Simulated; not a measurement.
Calculation: B3LYP-D3(BJ)/def2-SVP. No frequencies were computed at this level.

Input:
```yaml
crystal:
  periodic: [false, false, false]
  atoms:
    - { symbol: C, position_ang: [-7.294093, -0.921316, 0.774854] }
    - { symbol: Si, position_ang: [-5.476418, -1.00277, 0.230889] }
    - { symbol: Ge, position_ang: [-4.663365, 1.166601, -0.200363] }
    - { symbol: Si, position_ang: [-2.386097, 1.734559, -0.339549] }
    - { symbol: Ge, position_ang: [-1.980615, 3.914551, -1.128996] }
    - { symbol: Si, position_ang: [0.158737, 4.790398, -1.569667] }
    - { symbol: Ge, position_ang: [0.157835, 7.079337, -2.110102] }
    - { symbol: Si, position_ang: [2.105185, 8.382745, -2.315189] }
    - { symbol: Ge, position_ang: [1.763909, 10.477651, -3.312348] }
    - { symbol: C, position_ang: [3.426054, 11.506823, -3.591078] }
    - { symbol: H, position_ang: [-7.907935, -0.466183, 0.001929] }
    - { symbol: H, position_ang: [-7.39993, -0.319856, 1.67397] }
    - { symbol: H, position_ang: [-7.69822, -1.907359, 0.984227] }
    - { symbol: H, position_ang: [-5.366842, -1.842167, -0.969199] }
    - { symbol: H, position_ang: [-4.682598, -1.641568, 1.289703] }
    - { symbol: H, position_ang: [-5.304276, 2.126543, 0.786872] }
    - { symbol: H, position_ang: [-5.329366, 1.685303, -1.462519] }
    - { symbol: H, position_ang: [-1.755301, 1.578156, 0.978164] }
    - { symbol: H, position_ang: [-1.694223, 0.776071, -1.213349] }
    - { symbol: H, position_ang: [-2.690988, 4.889262, -0.207595] }
    - { symbol: H, position_ang: [-2.82854, 4.130014, -2.369145] }
    - { symbol: H, position_ang: [1.023395, 4.574497, -0.400971] }
    - { symbol: H, position_ang: [0.78654, 4.033412, -2.660691] }
    - { symbol: H, position_ang: [-0.770581, 7.785518, -1.139535] }
    - { symbol: H, position_ang: [-0.665686, 7.260495, -3.372003] }
    - { symbol: H, position_ang: [3.10376, 7.639374, -3.096307] }
    - { symbol: H, position_ang: [2.71232, 8.568193, -0.990664] }
    - { symbol: H, position_ang: [0.823459, 11.371602, -2.53606] }
    - { symbol: H, position_ang: [1.075009, 10.393861, -4.65616] }
    - { symbol: H, position_ang: [3.922473, 11.697735, -2.642722] }
    - { symbol: H, position_ang: [4.117073, 10.955204, -4.223758] }
    - { symbol: H, position_ang: [3.224813, 12.463785, -4.065223] }
basis:
  gaussian: { orbitals: def2-svp }
hamiltonian:
  xc: b3lyp
  dispersion: d3bj
relax:
  max_steps: 150
```

Output:

```
[...]
reference -259985.10200917 eV, -9554.2762746054 hartree; 109, 109 occupied and 229, 229 virtual orbitals, 3576 factors
relax step  18: F+E_penalty+E_count = -259986.82532445 eV  Δ(F+E_penalty+E_count) = -7.297e-4 eV  max|allowed force component| = 7.832e-2 eV/Å  Δτ_max = 0.0726 Å  (25 SCF iters, accepted)
these checks for a lower state are left out or cut short: starts, cluster_reference, orbital_swaps, neighbouring_geometries, increment
3576 factors; integrals over basis functions are off by at most 3.9e-4 eV
mean field -259985.08692434 eV, -9554.2757202483 hartree, gradient 6.5e-5 eV, S^2 0.000000; 0 other end points of the search recorded, 0 dependent functions left out
reference -259985.08752716 eV, -9554.2757424015 hartree; 109, 109 occupied and 229, 229 virtual orbitals, 3576 factors
relax step  19: F+E_penalty+E_count = -259986.81190541 eV  Δ(F+E_penalty+E_count) = +1.342e-2 eV  max|allowed force component| = 2.285e-1 eV/Å  Δτ_max = 0.0975 Å  (25 SCF iters, rejected (line search))
these checks for a lower state are left out or cut short: starts, cluster_reference, orbital_swaps, neighbouring_geometries, increment
3576 factors; integrals over basis functions are off by at most 3.9e-4 eV
mean field -259985.10413560 eV, -9554.2763527502 hartree, gradient 5.6e-5 eV, S^2 0.000000; 0 other end points of the search recorded, 0 dependent functions left out
reference -259985.10473858 eV, -9554.2763749094 hartree; 109, 109 occupied and 229, 229 virtual orbitals, 3576 factors
relax step  20: F+E_penalty+E_count = -259986.82844698 eV  Δ(F+E_penalty+E_count) = -3.123e-3 eV  max|allowed force component| = 5.045e-2 eV/Å  Δτ_max = 0.0475 Å  (25 SCF iters, accepted)
these checks for a lower state are left out or cut short: starts, cluster_reference, orbital_swaps, neighbouring_geometries, increment
3576 factors; integrals over basis functions are off by at most 3.9e-4 eV
mean field -259985.10438995 eV, -9554.2763620977 hartree, gradient 1.3e-5 eV, S^2 0.000000; 0 other end points of the search recorded, 0 dependent functions left out
reference -259985.10499308 eV, -9554.2763842622 hartree; 109, 109 occupied and 229, 229 virtual orbitals, 3576 factors
relax step  21: F+E_penalty+E_count = -259986.82880472 eV  Δ(F+E_penalty+E_count) = -3.577e-4 eV  max|allowed force component| = 4.824e-2 eV/Å  Δτ_max = 0.0222 Å  (23 SCF iters, accepted)
these checks for a lower state are left out or cut short: starts, cluster_reference, orbital_swaps, neighbouring_geometries, increment
3576 factors; integrals over basis functions are off by at most 3.9e-4 eV
mean field -259985.10500690 eV, -9554.2763847701 hartree, gradient 5.7e-5 eV, S^2 0.000000; 0 other end points of the search recorded, 0 dependent functions left out
reference -259985.10561035 eV, -9554.2764069464 hartree; 109, 109 occupied and 229, 229 virtual orbitals, 3576 factors
relax step  22: F+E_penalty+E_count = -259986.82966488 eV  Δ(F+E_penalty+E_count) = -8.602e-4 eV  max|allowed force component| = 3.103e-2 eV/Å  Δτ_max = 0.0719 Å  (25 SCF iters, accepted)
these checks for a lower state are left out or cut short: starts, cluster_reference, orbital_swaps, neighbouring_geometries, increment
3576 factors; integrals over basis functions are off by at most 3.9e-4 eV
mean field evaluation 128: about -259985.1052 eV, gradient 8.9e-2 eV
mean field -259985.10518347 eV, -9554.2763912588 hartree, gradient 5.6e-5 eV, S^2 0.000000; 0 other end points of the search recorded, 0 dependent functions left out
reference -259985.10578698 eV, -9554.2764134376 hartree; 109, 109 occupied and 229, 229 virtual orbitals, 3576 factors
relax step  23: F+E_penalty+E_count = -259986.82990663 eV  Δ(F+E_penalty+E_count) = -2.417e-4 eV  max|allowed force component| = 2.424e-2 eV/Å  Δτ_max = 0.0456 Å  (25 SCF iters, accepted)
these checks for a lower state are left out or cut short: starts, cluster_reference, orbital_swaps, neighbouring_geometries, increment
3576 factors; integrals over basis functions are off by at most 3.9e-4 eV
mean field -259985.10525363 eV, -9554.2763938373 hartree, gradient 1.3e-5 eV, S^2 0.000000; 0 other end points of the search recorded, 0 dependent functions left out
reference -259985.10585716 eV, -9554.2764160164 hartree; 109, 109 occupied and 229, 229 virtual orbitals, 3576 factors
relax step  24: F+E_penalty+E_count = -259986.83001435 eV  Δ(F+E_penalty+E_count) = -1.077e-4 eV  max|allowed force component| = 2.157e-2 eV/Å  Δτ_max = 0.0205 Å  (23 SCF iters, accepted)
these checks for a lower state are left out or cut short: starts, cluster_reference, orbital_swaps, neighbouring_geometries, increment
3576 factors; integrals over basis functions are off by at most 3.9e-4 eV
mean field -259985.10547589 eV, -9554.2764020049 hartree, gradient 5.5e-5 eV, S^2 0.000000; 0 other end points of the search recorded, 0 dependent functions left out
reference -259985.10607947 eV, -9554.2764241863 hartree; 109, 109 occupied and 229, 229 virtual orbitals, 3576 factors
relax step  25: F+E_penalty+E_count = -259986.83024370 eV  Δ(F+E_penalty+E_count) = -2.293e-4 eV  max|allowed force component| = 1.471e-2 eV/Å  Δτ_max = 0.0300 Å  (25 SCF iters, accepted)
these checks for a lower state are left out or cut short: starts, cluster_reference, orbital_swaps, neighbouring_geometries, increment
3576 factors; integrals over basis functions are off by at most 3.9e-4 eV
mean field -259985.10464546 eV, -9554.2763714872 hartree, gradient 5.5e-5 eV, S^2 0.000000; 0 other end points of the search recorded, 0 dependent functions left out
reference -259985.10524886 eV, -9554.2763936619 hartree; 109, 109 occupied and 229, 229 virtual orbitals, 3576 factors
relax step  26: F+E_penalty+E_count = -259986.82957366 eV  Δ(F+E_penalty+E_count) = +6.700e-4 eV  max|allowed force component| = 3.984e-2 eV/Å  Δτ_max = 0.0483 Å  (24 SCF iters, rejected (line search))
these checks for a lower state are left out or cut short: starts, cluster_reference, orbital_swaps, neighbouring_geometries, increment
3576 factors; integrals over basis functions are off by at most 3.9e-4 eV
mean field -259985.10534201 eV, -9554.2763970851 hartree, gradient 1.0e-5 eV, S^2 0.000000; 0 other end points of the search recorded, 0 dependent functions left out
reference -259985.10594554 eV, -9554.2764192646 hartree; 109, 109 occupied and 229, 229 virtual orbitals, 3576 factors
relax step  27: F+E_penalty+E_count = -259986.83037288 eV  Δ(F+E_penalty+E_count) = -1.292e-4 eV  max|allowed force component| = 1.051e-2 eV/Å  Δτ_max = 0.0237 Å  (23 SCF iters, accepted)
these checks for a lower state are left out or cut short: starts, cluster_reference, orbital_swaps, neighbouring_geometries, increment
3576 factors; integrals over basis functions are off by at most 4.0e-4 eV
mean field -259985.10509252 eV, -9554.2763879167 hartree, gradient 5.5e-5 eV, S^2 0.000000; 0 other end points of the search recorded, 0 dependent functions left out
reference -259985.10569603 eV, -9554.2764100949 hartree; 109, 109 occupied and 229, 229 virtual orbitals, 3576 factors
relax step  28: F+E_penalty+E_count = -259986.82994690 eV  Δ(F+E_penalty+E_count) = +4.260e-4 eV  max|allowed force component| = 2.854e-2 eV/Å  Δτ_max = 0.0482 Å  (25 SCF iters, rejected (line search))
these checks for a lower state are left out or cut short: starts, cluster_reference, orbital_swaps, neighbouring_geometries, increment
3576 factors; integrals over basis functions are off by at most 3.9e-4 eV
mean field evaluation 160: about -259985.1057 eV, gradient 2.0e-3 eV
mean field -259985.10568701 eV, -9554.2764097637 hartree, gradient 1.2e-5 eV, S^2 0.000000; 0 other end points of the search recorded, 0 dependent functions left out
reference -259985.10629073 eV, -9554.2764319501 hartree; 109, 109 occupied and 229, 229 virtual orbitals, 3576 factors
relax step  29: F+E_penalty+E_count = -259986.83043450 eV  Δ(F+E_penalty+E_count) = -6.162e-5 eV  max|allowed force component| = 1.238e-2 eV/Å  Δτ_max = 0.0236 Å  (23 SCF iters, accepted)
these checks for a lower state are left out or cut short: starts, cluster_reference, orbital_swaps, neighbouring_geometries, increment
3576 factors; integrals over basis functions are off by at most 3.9e-4 eV
mean field -259985.10535543 eV, -9554.2763975783 hartree, gradient 5.5e-5 eV, S^2 0.000000; 0 other end points of the search recorded, 0 dependent functions left out
reference -259985.10595907 eV, -9554.2764197616 hartree; 109, 109 occupied and 229, 229 virtual orbitals, 3576 factors
relax step  30: F+E_penalty+E_count = -259986.83029936 eV  Δ(F+E_penalty+E_count) = +1.351e-4 eV  max|allowed force component| = 2.544e-2 eV/Å  Δτ_max = 0.0241 Å  (25 SCF iters, rejected (line search))
these checks for a lower state are left out or cut short: starts, cluster_reference, orbital_swaps, neighbouring_geometries, increment
3576 factors; integrals over basis functions are off by at most 3.9e-4 eV
mean field -259985.10548234 eV, -9554.2764022423 hartree, gradient 8.3e-6 eV, S^2 0.000000; 0 other end points of the search recorded, 0 dependent functions left out
reference -259985.10608595 eV, -9554.2764244243 hartree; 109, 109 occupied and 229, 229 virtual orbitals, 3576 factors
relax step  31: F+E_penalty+E_count = -259986.83052075 eV  Δ(F+E_penalty+E_count) = -8.626e-5 eV  max|allowed force component| = 9.322e-3 eV/Å  Δτ_max = 0.0118 Å  (23 SCF iters, accepted)
these checks for a lower state are left out or cut short: starts, cluster_reference, orbital_swaps, neighbouring_geometries, increment
3576 factors; integrals over basis functions are off by at most 3.9e-4 eV
mean field -259985.10564843 eV, -9554.2764083459 hartree, gradient 8.6e-6 eV, S^2 0.000000; 0 other end points of the search recorded, 0 dependent functions left out
reference -259985.10625209 eV, -9554.2764305299 hartree; 109, 109 occupied and 229, 229 virtual orbitals, 3576 factors
relax step  32: F+E_penalty+E_count = -259986.83060878 eV  Δ(F+E_penalty+E_count) = -8.803e-5 eV  max|allowed force component| = 5.064e-3 eV/Å  Δτ_max = 0.0127 Å  (23 SCF iters, accepted)
3576 factors; integrals over basis functions are off by at most 3.9e-4 eV
mean field evaluation 192: about -259985.1056 eV, gradient 1.6e-2 eV
mean field -259985.10564843 eV, -9554.2764083459 hartree, gradient 8.6e-6 eV, S^2 0.000000; 1 other end points of the search recorded, 0 dependent functions left out
reference -259985.10625209 eV, -9554.2764305299 hartree; 109, 109 occupied and 229, 229 virtual orbitals, 3576 factors
Total energy: -259986.83121244 eV, -9554.3398216537 hartree
Atom 0 at    -6.810794    -1.554107     0.763588 Å, force    -0.000097     0.004930    -0.002455 eV/Å
Atom 1 at    -5.041922    -0.956997     0.465399 Å, force    -0.005064    -0.004984    -0.000521 eV/Å
Atom 2 at    -4.969804     1.354889    -0.159008 Å, force     0.000199     0.001306     0.003121 eV/Å
Atom 3 at    -2.729567     2.121472    -0.523148 Å, force    -0.001837    -0.001333    -0.004008 eV/Å
Atom 4 at    -2.648292     4.414335    -1.213757 Å, force     0.001222     0.000043     0.002586 eV/Å
Atom 5 at    -0.396666     5.163061    -1.548067 Å, force    -0.002235     0.000464    -0.001171 eV/Å
Atom 6 at    -0.285293     7.439872    -2.285477 Å, force     0.001881     0.004081     0.001181 eV/Å
Atom 7 at     1.978818     8.192722    -2.507579 Å, force    -0.000143    -0.003598    -0.002181 eV/Å
Atom 8 at     2.108772    10.458405    -3.277279 Å, force    -0.003193     0.000474     0.000424 eV/Å
Atom 9 at     3.975752    11.082040    -3.417553 Å, force     0.002449    -0.000347     0.000997 eV/Å
Atom 10 at    -7.420261    -1.434610    -0.146023 Å, force     0.003149    -0.001090     0.003483 eV/Å
Atom 11 at    -7.285478    -0.975824     1.571833 Å, force     0.001450    -0.002742    -0.001298 eV/Å
Atom 12 at    -6.821818    -2.618495     1.048582 Å, force     0.001977     0.002794    -0.000413 eV/Å
Atom 13 at    -4.400677    -1.751263    -0.626316 Å, force    -0.000042     0.000223     0.001030 eV/Å
Atom 14 at    -4.217395    -1.131321     1.699742 Å, force    -0.000926     0.000998    -0.000266 eV/Å
Atom 15 at    -5.618460     2.228588     0.942614 Å, force    -0.001072     0.000089    -0.001179 eV/Å
Atom 16 at    -5.790376     1.585617    -1.451727 Å, force     0.001048    -0.000091     0.000401 eV/Å
Atom 17 at    -1.939935     1.964961     0.736421 Å, force    -0.001156     0.000498    -0.000295 eV/Å
Atom 18 at    -2.081348     1.279011    -1.574170 Å, force     0.000736    -0.000166     0.000143 eV/Å
Atom 19 at    -3.328192     5.301873    -0.144713 Å, force    -0.000209    -0.000626    -0.000998 eV/Å
Atom 20 at    -3.449207     4.586177    -2.525931 Å, force     0.001445    -0.000698     0.000554 eV/Å
Atom 21 at     0.357335     5.025736    -0.264831 Å, force    -0.000598     0.000662     0.000080 eV/Å
Atom 22 at     0.265636     4.288350    -2.563039 Å, force     0.000869     0.000401     0.000068 eV/Å
Atom 23 at    -1.032184     8.343461    -1.275970 Å, force    -0.000251    -0.002187    -0.000764 eV/Å
Atom 24 at    -1.015290     7.574034    -3.642833 Å, force     0.000266    -0.001191     0.002559 eV/Å
Atom 25 at     2.693000     7.290278    -3.462968 Å, force     0.000263     0.001318     0.000543 eV/Å
Atom 26 at     2.654253     8.068585    -1.178794 Å, force    -0.000349     0.000641    -0.000901 eV/Å
Atom 27 at     1.330087    11.370439    -2.299279 Å, force     0.000100     0.000215     0.000479 eV/Å
Atom 28 at     1.420850    10.563928    -4.659447 Å, force     0.000307    -0.000669     0.000873 eV/Å
Atom 29 at     4.467324    11.030515    -2.434977 Å, force    -0.000466    -0.000681    -0.000353 eV/Å
Atom 30 at     4.534326    10.451797    -4.124969 Å, force     0.000168    -0.000996    -0.000687 eV/Å
Atom 31 at     4.002293    12.122945    -3.772908 Å, force     0.000109     0.002261    -0.001032 eV/Å
Dipole moment:     0.002675    -0.064835     0.029849 e Å
```

Cost: around 50 core-minutes (rough).
